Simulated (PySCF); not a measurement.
## C2H5AlO2

C2H5AlO2 is a small molecule, neutral, singlet. The structure, one conformer, was relaxed in the gas phase by PBE0-D3(BJ)/def2-SVP. No frequency run checks that it is a minimum.

SMILES: C=[CH][Al]([OH])[OH]

```xyz
10

O     0.754   -1.453    1.037
Al   -0.498   -0.683    0.182
O    -2.060   -1.328   -0.002
C    -0.084    1.023   -0.614
C     1.128    1.581   -0.469
H     0.738   -2.264    1.543
H    -2.417   -2.152    0.329
H    -0.828    1.581   -1.199
H     1.389    2.552   -0.908
H     1.926    1.089    0.102
```
Atom numbers follow the order of the file, from 1.

Shieldings: GIAO PBE0/pcSseg-2. Shifts are against computed references at the same level: C TMS (σ 184.1 ppm), H TMS (σ 31.24 ppm). Core levels by delta-SCF with SCAN, pcX-2 on the ionised atom and pcseg-1 elsewhere, spin-free X2C (2p3/2 is the spin-free 2p value less a third of a first-order spin-orbit splitting); from the vacuum level, for chosen atoms.

Problem. Give the shieldings and core levels atom by atom.

Solution. 
```tsv
atoms	bonded to	σ (ppm)	δ (ppm)	core level (eV)
O1	1 Al + 1 H	303.0	-	1s 537.95
Al2	1 C + 2 O	445.8	-	2p3/2 80.28
O3	1 Al + 1 H	296.9	-	1s 537.92
C4	1 Al + 1 C + 1 H	41.7	142.4	1s 289.79
C5	1 C + 2 H	24.0	160.2	1s 290.48
H6	1 O	30.16	1.08	-
H7	1 O	30.06	1.19	-
H8	1 C	25.01	6.23	-
H9	1 C	24.30	6.95	-
H10	1 C	24.46	6.79	-
```

Values are those of this one static structure; atoms that internal rotation interchanges would show their mean in an NMR spectrum.

The core-hole states of C4, C5 are spin-contaminated (⟨S²⟩ 0.80, 0.81 against 0.75 for a pure doublet), so those values and differences from them are less sure.

Problem. By CAM-B3LYP/def2-SVPD (TDDFT singlets, Tamm-Dancoff triplets, ionisation by delta-SCF), where does absorption start, and what does vertical ionisation take?

Solution. The lowest singlet lies at 6.16 eV (f 0.004), the strongest of the first 6 at 6.79 eV (f 0.323), the lowest triplet at 4.08 eV; vertical ionisation takes 10.25 eV.

The 3 runs behind this took 100 s in all, one thread each of Arm Neoverse V1 on a shared host, launched as `OMP_NUM_THREADS=1 python cluster_run.py task.json out`.
